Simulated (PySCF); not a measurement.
Input for PySCF:
```python
from pyscf import gto, scf, dft, solvent

mol = gto.Mole()
mol.atom = '''
    Si    0.60350810   -0.48340982    0.38942581
    F     1.66975200    0.26330424   -0.57410972
    N    -0.91184733    0.29586112    0.47319382
    C    -1.87558842    0.38675835   -0.59922148
    H     0.43483522   -1.77760667   -0.24788201
    H     1.18705099   -0.41651110    1.71514311
    H    -1.07063913    0.99447121    1.18176898
    H    -2.89156213    0.33823689   -0.20081712
    H    -1.77029478    1.31594703   -1.16960752
    H    -1.72980964   -0.44811581   -1.28060731
'''
mol.basis = '6-31g'
mol.verbose = 4
mol.build()

mf = dft.RKS(mol)
mf.xc = 'm062x'
mf = mf.PCM()
mf.with_solvent.method = 'IEF-PCM'
mf.with_solvent.eps = 35.688
mf.kernel()
```

What HOMO-LUMO gap does M062X/6-31G, IEF-PCM(acetonitrile) (PySCF) give?

10.45 eV

Give the total energy at the level M062X/6-31G, IEF-PCM(acetonitrile).

-485.6508 Eh

Estimate the nuclear repulsion energy that M062X/6-31G, IEF-PCM(acetonitrile) returns for this input.

178.8747 Eh

Give the dipole moment at the level M062X/6-31G, IEF-PCM(acetonitrile).

2.92 D
